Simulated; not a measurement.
CH$_{5}$NSZn (`C[S][Zn][NH2]`). Charge 0, multiplicity 1.

```xyz
9

C     0.689   -1.875   -0.517
S     0.029   -1.310    1.086
Zn   -0.432    0.758    0.700
N    -0.784    2.486    0.270
H     0.946   -2.927   -0.391
H     1.590   -1.331   -0.798
H    -0.053   -1.794   -1.311
H    -0.237    3.208    0.716
H    -1.748    2.784    0.244
```

Problem. List the harmonic frequencies (cm⁻¹, unscaled) at PBE0-D4/def2-TZVP. (Estimate.)

Solution. Computed: 95, 96, 136, 146, 196, 365, 401, 681, 721, 738, 963, 980, 1349, 1475, 1477, 1559, 3067, 3154, 3159, 3572, 3666.

Problem. Is this a minimum?

Solution. Yes, all 21 modes are real.

Problem. Give the ideal-gas thermochemistry at 298.15 K and 1 bar (rigid rotor, harmonic oscillator; point group Cs, symmetry number 1).

Solution. Zero-point energy 167.4 kJ/mol; H(298) − E = 189.1 kJ/mol; entropy 355.5 J/(mol·K), of which translation 169.4, rotation 110.6, vibration 75.5; G(298) − E = 83.1 kJ/mol. Modes under 100 cm⁻¹ are hindered rotations or soft bends, so the harmonic entropy is rough.

Wall times of runs on this molecule (9 atoms): PBE0-D4/def2-TZVP relaxation, 47 s; PBE0-D4/def2-TZVP vibrational analysis, 2 min. They ran on 4 threads of Arm Neoverse V1. The hosts were shared with other jobs. The program was a development build.
